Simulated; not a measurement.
A set of 12 reactions (ligand exchange), with CCSD(T)/CBS values in kJ/mol:

| reaction | ΔE |
| --- | --- |
| `O[Si]1([SeH])CO1` + H₂S → `O[Si]1(S)CO1` + H₂Se | 3.1 |
| `[SiH3]N[SiH](Cl)Cl` + `N[SiH](F)Br` → `F[SiH](Br)N[SiH3]` + `N[SiH](Cl)Cl` | 0.2 |
| `C[SiH2]B(N)Cl` + NH₃ → `NB(N)Cl` + `C[SiH3]` | -99.9 |
| `C[SiH]([SiH3])BO` + `BN[SiH2]F` → `BN([SiH3])[SiH2]F` + `C[SiH2]BO` | -33.5 |
| `C[SiH2]B(N)Cl` + H–F → `C[SiH2]B(N)F` + HCl | -33.5 |
| `[SiH3]N[SiH](Cl)Cl` + `C[SiH](N)O` → `C[SiH](N)O[SiH3]` + `N[SiH](Cl)Cl` | -51.7 |
| `C[NH][Zr]([Cl])([NH]C)[NH]C` + `CNC` → `C[NH][Zr]([NH]C)([NH]C)[N](C)C` + HCl | 123.3 |
| `[CH3][V]([NH2])(=[O])[OH]` + HCl → `[NH2][V](=[O])([OH])[Cl]` + CH₄ | -138.2 |
| `CO[SiH2]CO` + `[AsH3]` → `OC[SiH2][AsH2]` + CH₃OH | 57.9 |
| `OC[SiH2]P` + HCl → `P[SiH2]Cl` + CH₃OH | -110.0 |
| `C[CH](C)[Zn][NH2]` + `[SiH3]N[SiH3]` → `[NH2][Zn][N]([SiH3])[SiH3]` + `CCC` | -82.6 |
| `F/C=N\B[SiH3]` + `[SH][GaH2]` → `[SiH3]B[S][GaH2]` + `N=CF` | 18.7 |

Computed with an electronic-structure code on PBE0-D4/def2-TZVP structures; ΔE is electronic, products minus reactants. CBS: MP2 limit from def2 TZ/QZ plus the TZ coupled-cluster correction, frozen cores. This one scheme is used for every species. DFT in def2-TZVPP. B3LYP here is the variant with VWN-RPA as its local correlation; programs differ in this. Elements past krypton have def2 core potentials. For As, Br, Ga, Se, V, Zr outer-core shells are correlated without core-valence functions, which leaves a few kJ/mol of doubt a bond. Scalar relativity is left out up to krypton. Each species was taken in one conformer, which may not be the lowest. Close contacts that the SMILES don't draw, and that count in the energies: H···Ga 1.98 Å in `[SiH3]B[S][GaH2]`.

Question: Give the mean, mean absolute and largest difference (level minus CCSD(T)/CBS, kJ/mol) for: r2SCAN-D4, PBE0-D4, B2PLYP, PBE, r2SCAN, PBE0, B3LYP, SCS-MP2/def2-TZVPP, CCSD(T)/def2-TZVPP, HF/def2-QZVPP, MP2/def2-QZVPP, SCS-MP2/def2-QZVPP, HF/CBS(def2), CCSD/CBS(def2). (Estimate.)

Answer: Computed: 
```tsv
level	mean	mean absolute	largest
r2SCAN-D4	0.0	5.7	-18.7
PBE0-D4	1.7	5.1	16.8
B2PLYP	-1.4	7.5	-25.5
PBE	3.7	9.3	25.0
r2SCAN	0.1	6.4	-19.0
PBE0	2.2	6.7	18.0
B3LYP	1.5	9.6	29.9
SCS-MP2/def2-TZVPP	-3.8	5.5	-27.0
CCSD(T)/def2-TZVPP	-0.7	2.0	-5.3
HF/def2-QZVPP	-2.8	16.8	33.8
MP2/def2-QZVPP	-4.0	5.3	-37.2
SCS-MP2/def2-QZVPP	-3.5	5.7	-26.2
HF/CBS(def2)	-2.9	16.9	33.8
CCSD/CBS(def2)	0.5	3.0	9.7
```

The largest T1 diagnostic in the set is 0.033, for `[NH2][V](=[O])([OH])[Cl]` (customary mark 0.02).

CCSD(T)/CBS is a level of theory with its own doubt, and the functionals carry their triple-zeta basis error, so these figures describe this set and don't rank the functionals.

Wall-clock times of runs on species here (2 to 28 atoms): PBE0-D4/def2-TZVPP single point (41 runs), 0.15 to 15 s each on 2 to 5 threads, plus one NVIDIA H100 GPU for 3 of the runs; CCSD(T)/def2-QZVPP single point (11 runs), 0.75 s to 5.7 min each on 2 threads, plus one NVIDIA H100 GPU for 2 of the runs; PBE0-D4/def2-TZVP relaxation (41 runs), 0.6 s to 2.7 min each on 2 to 5 threads, plus one NVIDIA H100 GPU for 3 of the runs; PBE0-D4/def2-TZVP vibrational analysis (35 runs), 1.2 s to 5.3 min each on 2 to 4 threads. They ran on various AMD EPYC, Arm Neoverse and Intel Xeon processors (where recorded). Some hosts and some GPUs were shared with other jobs. The program was a development build.
